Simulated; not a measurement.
Species: H$_{4}$BOSi, SMILES `O[B-][SiH3]` (charge -1, multiplicity 3).

Task: Give a relaxed geometry from B3LYP-D3(BJ)/def2-TZVPD.

Result: Several could match; the one computed here: the end point of this relaxation (other conformers can exist; outside a Z-matrix the atoms follow the SMILES, hydrogens last).
Bond lengths (Å): O1–B2 1.417, O1–H4 0.963, B2–Si3 1.952, Si3–H5 1.499, Si3–H6 1.532, Si3–H7 1.528. Bond angles (°): B2–O1–H4 110.9, O1–B2–Si3 134.0, B2–Si3–H5 110.2, B2–Si3–H6 119.8, B2–Si3–H7 119.6, H5–Si3–H6 102.8, H5–Si3–H7 102.8, H6–Si3–H7 99.1.
